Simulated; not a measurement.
Stepwise reaction of `COB(F)F` with water, as a gas-phase model of exchange steps in deposition or etching. ΔE in kJ/mol.

Program: an electronic-structure code. Geometries: PBE0-D4/def2-TZVP. ΔE: electronic, gas phase. CCSD(T)/CBS adds triple-zeta CCSD(T) − MP2 to the extrapolated MP2 energy (def2 sets, frozen cores). This one scheme is used for every species. Functionals use def2-TZVPP. B3LYP here is the variant with VWN-RPA as its local correlation; programs differ in this. Each species was taken in one conformer, which may not be the lowest.

```tsv
step	reaction	PBE-D4	B3LYP-D4	ωB97M-V	CCSD(T)/CBS
1	`COB(F)F` + H₂O → `COB(O)F` + H–F	14.2	16.2	15.7	14.1
2	`COB(O)F` + H₂O → `COB(O)O` + H–F	16.1	18.1	17.1	15.0
```

Question: By hand: ΔE of the 2 steps together at CCSD(T)/CBS.

Answer: (14.1) + (15.0) = 29.1 kJ/mol, or 14.6 kJ/mol a step.

In ΔE the steps differ by no more than 0.9 kJ/mol. All are uphill at CCSD(T)/CBS. PBE-D4 differs from CCSD(T)/CBS by 0.1 to 1.1 kJ/mol a step. Isolated molecules leave out the surface, adducts and barriers. Largest T1 diagnostic: 0.012.

Wall-clock times of runs on species here (2 to 10 atoms): PBE-D4/def2-TZVPP single point (5 runs), 0.2 to 4.3 s each; CCSD(T)/def2-TZVPP single point (5 runs), 0.25 s to 2.7 min each. They ran on 2 to 4 threads of Arm Neoverse V2 (where recorded). Some hosts were shared, and the program was a development build.
